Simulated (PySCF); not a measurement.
PySCF input file for C4H6ClF, SMILES F[C@]1(C)[C@H](Cl)C1, ωB97X/def2-TZVP. Coordinates come from a B3LYP-D3(BJ)/def2-SVP optimisation. The structure was generated by enumeration; whether it is a known compound was not checked.

```python
import numpy as np
from pyscf import gto, scf, dft, lo
from pyscf.data import radii
from pyscf.prop.polarizability import rks as pol

mol = gto.M(
    atom='''
    C     2.07665005   -0.83928959   -0.39001339
    C     0.69938300   -0.54420584    0.13248558
    F     0.72945411   -0.11618255    1.43080694
    C    -0.51350500   -1.34237255   -0.25234796
    C    -0.35278197    0.07943829   -0.74252879
    Cl   -1.38435404    1.35715691   -0.09274780
    H     2.03648690   -1.15390013   -1.44290733
    H     2.71191118    0.05697171   -0.31524524
    H     2.54144086   -1.64761625    0.19643141
    H    -1.24664960   -1.49340432    0.54385142
    H    -0.42193703   -2.15978495   -0.97357279
    H    -0.11079731    0.25028749   -1.79468018
    ''',
    basis='def2-TZVP',
    charge=0,
    spin=0,
    max_memory=1600,
    verbose=4,
)
mf = dft.RKS(mol, xc='wb97x').density_fit(auxbasis='def2-universal-jkfit')
mf.grids.level = 3
mf.conv_tol = 1e-10
mf.max_cycle = 100
mf.kernel()
mf.analyze()

# [left out here: the lines that compute and print the populations, bond orders and multipoles]
```

Program output:

```
PySCF version 2.14.0

[INPUT] verbose = 4
[INPUT] num. atoms = 12
[INPUT] num. electrons = 56
[INPUT] charge = 0
[INPUT] spin (= nelec alpha-beta = 2S) = 0
[INPUT] symmetry False subgroup None
[INPUT] Mole.unit = angstrom
[INPUT] Symbol           X                Y                Z      unit          X                Y                Z       unit  Magmom
[INPUT]  1 C      2.076650050000  -0.839289590000  -0.390013390000 AA    3.924299851064  -1.586027464298  -0.737018492013 Bohr   0.0
[INPUT]  2 C      0.699383000000  -0.544205840000   0.132485580000 AA    1.321642326177  -1.028399992989   0.250361461654 Bohr   0.0
[INPUT]  3 F      0.729454110000  -0.116182550000   1.430806940000 AA    1.378468488338  -0.219553199954   2.703833253727 Bohr   0.0
[INPUT]  4 C     -0.513505000000  -1.342372550000  -0.252347960000 AA   -0.970383813595  -2.536716476634  -0.476868532493 Bohr   0.0
[INPUT]  5 C     -0.352781970000   0.079438290000  -0.742528790000 AA   -0.666661304985   0.150116611904  -1.403176052705 Bohr   0.0
[INPUT]  6 Cl    -1.384354040000   1.357156910000  -0.092747800000 AA   -2.616049995035   2.564654867961  -0.175267940656 Bohr   0.0
[INPUT]  7 H      2.036486900000  -1.153900130000  -1.442907330000 AA    3.848402497265  -2.180555220800  -2.726699676827 Bohr   0.0
[INPUT]  8 H      2.711911180000   0.056971710000  -0.315245240000 AA    5.124769404346   0.107660928748  -0.595727165673 Bohr   0.0
[INPUT]  9 H      2.541440860000  -1.647616250000   0.196431410000 AA    4.802627187179  -3.113543470883   0.371201567162 Bohr   0.0
[INPUT] 10 H     -1.246649600000  -1.493404320000   0.543851420000 AA   -2.355826317299  -2.822125158042   1.027730236256 Bohr   0.0
[INPUT] 11 H     -0.421937030000  -2.159784950000  -0.973572790000 AA   -0.797345428512  -4.081402043457  -1.839785935429 Bohr   0.0
[INPUT] 12 H     -0.110797310000   0.250287490000  -1.794680180000 AA   -0.209376571239   0.472974808505  -3.391454021385 Bohr   0.0

nuclear repulsion = 297.738918239866
[...]
MO #211 energy= 7.11500052438401   occ= 0
MO #212 energy= 7.3602697533513    occ= 0
MO #213 energy= 7.42352823954094   occ= 0
MO #214 energy= 7.47360572377485   occ= 0
MO #215 energy= 8.51767604508412   occ= 0
MO #216 energy= 8.54872290944476   occ= 0
MO #217 energy= 8.89523123191262   occ= 0
MO #218 energy= 9.01574612857863   occ= 0
MO #219 energy= 9.10132980636606   occ= 0
MO #220 energy= 10.8560645702264   occ= 0
MO #221 energy= 10.8807091884033   occ= 0
MO #222 energy= 11.4068170904863   occ= 0
MO #223 energy= 22.3058108627745   occ= 0
MO #224 energy= 22.3811493479562   occ= 0
MO #225 energy= 22.4686256319257   occ= 0
MO #226 energy= 22.7262318212526   occ= 0
MO #227 energy= 25.5558181838285   occ= 0
MO #228 energy= 57.3017665056282   occ= 0
 ** Mulliken pop on meta-lowdin orthogonal AOs  **
 ** Mulliken pop  **
pop of  0 C 1s            1.99991
pop of  0 C 2s            1.02146
pop of  0 C 3s            0.00227
pop of  0 C 4s            0.00094
pop of  0 C 5s            0.00003
pop of  0 C 2px           1.04381
pop of  0 C 2py           1.13538
pop of  0 C 2pz           1.11692
pop of  0 C 3px           0.00327
pop of  0 C 3py           0.00209
pop of  0 C 3pz           0.00364
pop of  0 C 4px           0.00043
pop of  0 C 4py           0.00030
pop of  0 C 4pz           0.00030
pop of  0 C 3dxy          0.00120
pop of  0 C 3dyz          0.00098
pop of  0 C 3dz^2         0.00157
pop of  0 C 3dxz          0.00087
pop of  0 C 3dx2-y2       0.00127
pop of  0 C 4dxy          0.00026
pop of  0 C 4dyz          0.00015
pop of  0 C 4dz^2         0.00029
pop of  0 C 4dxz          0.00030
pop of  0 C 4dx2-y2       0.00009
pop of  0 C 4f-3          0.00011
pop of  0 C 4f-2          0.00020
pop of  0 C 4f-1          0.00046
pop of  0 C 4f+0          0.00064
pop of  0 C 4f+1          0.00008
pop of  0 C 4f+2          0.00004
pop of  0 C 4f+3          0.00071
pop of  1 C 1s            1.99992
pop of  1 C 2s            0.90234
pop of  1 C 3s            0.00452
pop of  1 C 4s            0.00042
pop of  1 C 5s            0.00012
pop of  1 C 2px           0.96737
pop of  1 C 2py           1.05555
pop of  1 C 2pz           0.71608
pop of  1 C 3px           0.00412
pop of  1 C 3py           0.00380
pop of  1 C 3pz           0.00723
pop of  1 C 4px           0.00026
pop of  1 C 4py           0.00018
pop of  1 C 4pz           0.00031
pop of  1 C 3dxy          0.00181
pop of  1 C 3dyz          0.00313
pop of  1 C 3dz^2         0.00198
pop of  1 C 3dxz          0.00438
pop of  1 C 3dx2-y2       0.00177
pop of  1 C 4dxy          0.00034
pop of  1 C 4dyz          0.00019
pop of  1 C 4dz^2         0.00063
pop of  1 C 4dxz          0.00030
pop of  1 C 4dx2-y2       0.00028
pop of  1 C 4f-3          0.00021
pop of  1 C 4f-2          0.00019
pop of  1 C 4f-1          0.00041
pop of  1 C 4f+0          0.00070
pop of  1 C 4f+1          0.00028
pop of  1 C 4f+2          0.00055
pop of  1 C 4f+3          0.00043
pop of  2 F 1s            1.99997
pop of  2 F 2s            1.83886
pop of  2 F 3s            0.00426
pop of  2 F 4s            0.00050
pop of  2 F 5s            0.00002
pop of  2 F 2px           1.96025
pop of  2 F 2py           1.91415
pop of  2 F 2pz           1.57028
pop of  2 F 3px           0.00399
pop of  2 F 3py           0.00289
pop of  2 F 3pz           0.00128
pop of  2 F 4px           0.00018
pop of  2 F 4py           0.00017
pop of  2 F 4pz           0.00016
pop of  2 F 3dxy          0.00015
pop of  2 F 3dyz          0.00185
pop of  2 F 3dz^2         0.00325
pop of  2 F 3dxz          0.00110
pop of  2 F 3dx2-y2       0.00014
pop of  2 F 4dxy          0.00002
pop of  2 F 4dyz          0.00018
pop of  2 F 4dz^2         0.00033
pop of  2 F 4dxz          0.00014
pop of  2 F 4dx2-y2       0.00001
pop of  2 F 4f-3          0.00000
pop of  2 F 4f-2          0.00001
pop of  2 F 4f-1          0.00011
pop of  2 F 4f+0          0.00012
pop of  2 F 4f+1          0.00005
pop of  2 F 4f+2          0.00002
pop of  2 F 4f+3          0.00000
pop of  3 C 1s            1.99991
pop of  3 C 2s            0.99828
pop of  3 C 3s            0.00236
pop of  3 C 4s            0.00121
pop of  3 C 5s            0.00011
pop of  3 C 2px           1.09432
pop of  3 C 2py           0.99977
pop of  3 C 2pz           1.13869
pop of  3 C 3px           0.00300
pop of  3 C 3py           0.00436
pop of  3 C 3pz           0.00263
pop of  3 C 4px           0.00031
pop of  3 C 4py           0.00033
pop of  3 C 4pz           0.00038
pop of  3 C 3dxy          0.00227
pop of  3 C 3dyz          0.00130
pop of  3 C 3dz^2         0.00159
pop of  3 C 3dxz          0.00141
pop of  3 C 3dx2-y2       0.00148
pop of  3 C 4dxy          0.00019
pop of  3 C 4dyz          0.00042
pop of  3 C 4dz^2         0.00021
pop of  3 C 4dxz          0.00035
pop of  3 C 4dx2-y2       0.00030
pop of  3 C 4f-3          0.00017
pop of  3 C 4f-2          0.00022
pop of  3 C 4f-1          0.00034
pop of  3 C 4f+0          0.00013
pop of  3 C 4f+1          0.00034
pop of  3 C 4f+2          0.00087
pop of  3 C 4f+3          0.00034
pop of  4 C 1s            1.99992
pop of  4 C 2s            0.99626
pop of  4 C 3s            0.00332
pop of  4 C 4s            0.00145
pop of  4 C 5s            0.00012
pop of  4 C 2px           1.05664
pop of  4 C 2py           0.93968
pop of  4 C 2pz           1.07705
pop of  4 C 3px           0.00269
pop of  4 C 3py           0.00360
pop of  4 C 3pz           0.00361
pop of  4 C 4px           0.00049
pop of  4 C 4py           0.00056
pop of  4 C 4pz           0.00080
pop of  4 C 3dxy          0.00237
pop of  4 C 3dyz          0.00300
pop of  4 C 3dz^2         0.00140
pop of  4 C 3dxz          0.00261
pop of  4 C 3dx2-y2       0.00226
pop of  4 C 4dxy          0.00025
pop of  4 C 4dyz          0.00013
pop of  4 C 4dz^2         0.00048
pop of  4 C 4dxz          0.00022
pop of  4 C 4dx2-y2       0.00019
pop of  4 C 4f-3          0.00037
pop of  4 C 4f-2          0.00060
pop of  4 C 4f-1          0.00020
pop of  4 C 4f+0          0.00086
pop of  4 C 4f+1          0.00029
pop of  4 C 4f+2          0.00015
pop of  4 C 4f+3          0.00069
pop of  5 Cl 1s           1.99999
pop of  5 Cl 2s           1.99973
pop of  5 Cl 3s           1.86605
pop of  5 Cl 4s           0.00265
pop of  5 Cl 5s           0.00017
pop of  5 Cl 2px          1.99992
pop of  5 Cl 2py          1.99992
pop of  5 Cl 2pz          1.99993
pop of  5 Cl 3px          1.72337
pop of  5 Cl 3py          1.59031
pop of  5 Cl 3pz          1.87784
pop of  5 Cl 4px          0.00297
pop of  5 Cl 4py          0.00322
pop of  5 Cl 4pz          0.00288
pop of  5 Cl 5px          0.00017
pop of  5 Cl 5py          0.00021
pop of  5 Cl 5pz          0.00011
pop of  5 Cl 6px          0.00009
pop of  5 Cl 6py          0.00008
pop of  5 Cl 6pz          0.00014
pop of  5 Cl 3dxy         0.00616
pop of  5 Cl 3dyz         0.00282
pop of  5 Cl 3dz^2        0.00191
pop of  5 Cl 3dxz         0.00183
pop of  5 Cl 3dx2-y2      0.00271
pop of  5 Cl 4dxy         0.00007
pop of  5 Cl 4dyz         0.00018
pop of  5 Cl 4dz^2        0.00013
pop of  5 Cl 4dxz         0.00015
pop of  5 Cl 4dx2-y2      0.00014
pop of  5 Cl 4f-3         0.00020
pop of  5 Cl 4f-2         0.00025
pop of  5 Cl 4f-1         0.00011
pop of  5 Cl 4f+0         0.00011
pop of  5 Cl 4f+1         0.00008
pop of  5 Cl 4f+2         0.00008
pop of  5 Cl 4f+3         0.00027
pop of  6 H 1s            0.87522
pop of  6 H 2s            0.00354
pop of  6 H 3s            0.00209
pop of  6 H 2px           0.00004
pop of  6 H 2py           0.00011
pop of  6 H 2pz           0.00082
pop of  7 H 1s            0.86750
pop of  7 H 2s            0.00451
pop of  7 H 3s            0.00235
pop of  7 H 2px           0.00032
pop of  7 H 2py           0.00051
pop of  7 H 2pz           0.00002
pop of  8 H 1s            0.86877
pop of  8 H 2s            0.00445
pop of  8 H 3s            0.00231
pop of  8 H 2px           0.00020
pop of  8 H 2py           0.00041
pop of  8 H 2pz           0.00025
pop of  9 H 1s            0.84733
pop of  9 H 2s            0.00538
pop of  9 H 3s            0.00270
pop of  9 H 2px           0.00044
pop of  9 H 2py           0.00018
pop of  9 H 2pz           0.00045
pop of  10 H 1s           0.86471
pop of  10 H 2s           0.00449
pop of  10 H 3s           0.00236
pop of  10 H 2px          0.00012
pop of  10 H 2py          0.00057
pop of  10 H 2pz          0.00037
pop of  11 H 1s           0.85745
pop of  11 H 2s           0.00500
pop of  11 H 3s           0.00275
pop of  11 H 2px          0.00017
pop of  11 H 2py          0.00029
pop of  11 H 2pz          0.00079
 [note: PySCF takes these on meta-Lowdin orbitals]
 ** Mulliken atomic charges  **
charge of    0C =     -0.33996
charge of    1C =      0.32021
charge of    2F =     -0.30444
charge of    3C =     -0.25759
charge of    4C =     -0.10227
charge of    5Cl =     -0.08696
charge of    6H =      0.11819
charge of    7H =      0.12479
charge of    8H =      0.12361
charge of    9H =      0.14353
charge of   10H =      0.12738
charge of   11H =      0.13353
Dipole moment(X, Y, Z, Debye):  1.17301, -1.96244, -1.97241
Mulliken charges [-0.3707  0.2517 -0.2124 -0.2915 -0.0769 -0.1031  0.1133  0.1362  0.1335
  0.15    0.1311  0.139 ] spin [0. 0. 0. 0. 0. 0. 0. 0. 0. 0. 0. 0.]
lowdin charges [-0.2576 -0.3975  0.1564 -0.1958 -0.4552  0.3285  0.1321  0.1337  0.1327
  0.1475  0.1375  0.1375] spin [0. 0. 0. 0. 0. 0. 0. 0. 0. 0. 0. 0.]
meta_lowdin charges [-0.34    0.3202 -0.3044 -0.2576 -0.1023 -0.087   0.1182  0.1248  0.1236
  0.1435  0.1274  0.1335] spin [0. 0. 0. 0. 0. 0. 0. 0. 0. 0. 0. 0.]
IAO charges [-0.4249  0.3218 -0.3124 -0.314  -0.1515 -0.066   0.1457  0.1547  0.1534
  0.174   0.156   0.1631] spin [0. 0. 0. 0. 0. 0. 0. 0. 0. 0. 0. 0.]
bond order C1-C2: Mayer 0.965, Wiberg (Lowdin) 1.243
bond order C1-F3: Mayer -0.012, Wiberg (Lowdin) 0.104
bond order C2-F3: Mayer 1.071, Wiberg (Lowdin) 1.630
bond order C1-C4: Mayer 0.008, Wiberg (Lowdin) 0.124
bond order C2-C4: Mayer 0.939, Wiberg (Lowdin) 1.200
bond order C1-C5: Mayer 0.010, Wiberg (Lowdin) 0.127
bond order C2-C5: Mayer 0.915, Wiberg (Lowdin) 1.173
bond order C4-C5: Mayer 0.962, Wiberg (Lowdin) 1.247
bond order C2-Cl6: Mayer 0.009, Wiberg (Lowdin) 0.115
bond order C4-Cl6: Mayer 0.032, Wiberg (Lowdin) 0.117
bond order C5-Cl6: Mayer 1.110, Wiberg (Lowdin) 1.630
bond order C1-H7: Mayer 0.966, Wiberg (Lowdin) 0.888
bond order C1-H8: Mayer 0.974, Wiberg (Lowdin) 0.893
bond order C1-H9: Mayer 0.973, Wiberg (Lowdin) 0.893
bond order C4-H10: Mayer 0.957, Wiberg (Lowdin) 0.855
bond order C4-H11: Mayer 0.949, Wiberg (Lowdin) 0.866
bond order C5-H12: Mayer 0.954, Wiberg (Lowdin) 0.853
dipole / D [ 1.173  -1.9624 -1.9724] traceless quadrupole (Buckingham) / D A [[ 0.4149  1.0868 -3.1243]
 [ 1.0868  0.5056  1.0012]
 [-3.1243  1.0012 -0.9204]]
ESP charges [-0.7164  0.4789 -0.2258 -0.4025 -0.1694 -0.1114  0.198   0.2064  0.205
  0.1906  0.1717  0.175 ]
Isotropic polarizability 57.9827245389
Polarizability anisotropy 11.0874958258
 [note: PySCF takes this from the diagonal elements only, so it depends on the axes; the off-diagonal elements (xy -7.76, xz -0.93, yz 1.75 bohr^3) make the true anisotropy larger]
```

The run converged.

Cost: very roughly 2.5 core-minutes.
